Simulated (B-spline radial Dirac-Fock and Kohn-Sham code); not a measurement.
# Binding energies of Fr⁶⁴⁺

System: the Fr⁶⁴⁺ ion, [Ar] 3d5; nuclear rms radius 5.6951 fm (A = 223).

Method: Dirac-Fock (average of configuration) total-energy differences with a finite nucleus, the Breit interaction including its frequency dependence, and self-energy and vacuum-polarisation corrections. Computed with an atomic code on a B-spline grid. Electron correlation is not included. Energies are counted from the vacuum level.

All terms are in eV, carry their sign (relaxation lowers the binding energy) and add up to the binding energy; ⟨r⟩ is the mean radius of the orbital in the initial state.

| subshell | −ε (Koopmans) | relaxation | Breit | QED | binding energy | ⟨r⟩ (bohr) |
| --- | --- | --- | --- | --- | --- | --- |
| 1s | 106490.1 | -47.40 | -395.79 | -210.47 | 105836.4 | 0.015 |
| 2s | 23308.4 | -14.23 | -48.64 | -34.12 | 23211.4 | 0.061 |
| 2p1/2 | 22606.8 | -18.13 | -78.61 | -2.04 | 22508.0 | 0.050 |
| 2p3/2 | 19661.8 | -14.52 | -43.49 | -4.38 | 19599.4 | 0.059 |
| 3s | 8779.8 | -2.04 | -11.28 | -8.81 | 8757.7 | 0.153 |
| 3p1/2 | 8481.9 | -2.57 | -18.27 | -0.90 | 8460.2 | 0.144 |
| 3p3/2 | 7740.5 | -1.95 | -9.94 | -1.39 | 7727.2 | 0.159 |
| 3d | 7249.7 | -2.71 | -6.39 | 0.19 | 7240.8 | 0.141 |

For the deepest level, K (1s), the Breit terms make up -0.374 % of the binding energy, QED -0.199 % and orbital relaxation -0.045 %.

Going to the tabulated ground configuration of the next ion removes an electron from M4,5 (3d), computed at 7240.8 eV. NIST lists 7172 ± 24 eV as the ionisation energy of this species (theoretical), -68.84 eV from the computed value. Where a p, d or f shell is open in either ion the computed value averages over both j values and all terms, while the table refers to the lowest levels; that difference holds spin-orbit splitting (largest in heavy or highly charged ions), term energies where several electrons share open shells, and correlation, and it can reach 10 % or more.
